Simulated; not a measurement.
Reactions of `CCCCC(C)CC`.

Gas-phase electronic energies from the program, PBE0-D4/def2-TZVP geometries. CCSD(T)/CBS is the MP2 limit (def2-TZVPP, def2-QZVPP) plus CCSD(T) − MP2 in def2-TZVPP, frozen cores. This one scheme is used for every species. For Br outer-core shells are correlated without core-valence functions, which leaves a few kJ/mol of doubt a bond. Scalar relativity is left out up to krypton. One conformer a species, not always the lowest.

| reaction | CCSD/CBS(def2) (kcal/mol) | CCSD(T)/CBS(def2) (kcal/mol) |
| --- | --- | --- |
| `CCCCC(C)CC` + `C=CC(=O)O` → `C=CC(=O)OCC` + `CCCCCC` | 8.4 | 8.5 |
| `CCCCC(C)CC` + CH₃OH → `CCOC` + `CCC(C)CC` | 6.8 | 7.0 |
| `CCCCC(C)CC` + H₂S → `CCC(C)CS` + `CCC` | 1.6 | 1.5 |
| `CCCCC(C)CC` + HBr → `CCC(C)Br` + `CCCC` | -1.2 | -1.1 |
| `CCCCC(C)CC` + `OCF` → `CCOCF` + `CCCCCC` | 8.2 | 8.6 |

Largest T1 diagnostic: 0.015, for `C=CC(=O)O`.

Wall-clock times of runs on species here: PBE0-D4/def2-TZVP vibrational analysis (10 runs), 2.9 s to 5.2 min each. They ran on 2 to 4 threads of various AMD EPYC and Arm Neoverse processors (where recorded), plus one NVIDIA H100 GPU for one of the runs. Some shared hosts and GPUs; development build.
